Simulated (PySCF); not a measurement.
Cost against size for one kind of job: GIAO PBE0/pcSseg-1 NMR shielding, non-relativistic, gas phase in PySCF 2.14.0, density-fitted response routines; work: shieldings, ring-centre shieldings, charges and field gradients. Hardware: one thread of an Arm Neoverse N1, no GPU, on a shared host. Other jobs ran on the host; a repeat could differ by tens of per cent or more. Peak memory is the resident size of the whole Python process, interpreter and libraries included.

```
         species (SMILES)  atoms  electrons  basis functions  SCF cycles  wall time  peak memory
         BC#CC1=CC[SiH2]1     14         56              161          14          ?            ?
 F[Si@@H]1C=C[CH2][GeH2]1     13         80              168          12       42 s     0.83 GiB
C[C@@H]1[C@H](C)CC[C@H]1F     21         64              201          13          ?            ?
             COC1=CCOBCB1     19         66              203          15       71 s     0.92 GiB
     CS[C@@H]1CC[Si]1(N)N     20         80              210          12          ?            ?
```

Task: Estimate the withheld figures.

Result: `BC#CC1=CC[SiH2]1`: 38 s, 0.73 GiB; `C[C@@H]1[C@H](C)CC[C@H]1F`: 65 s, 0.85 GiB; `CS[C@@H]1CC[Si]1(N)N`: 72 s, 0.93 GiB.
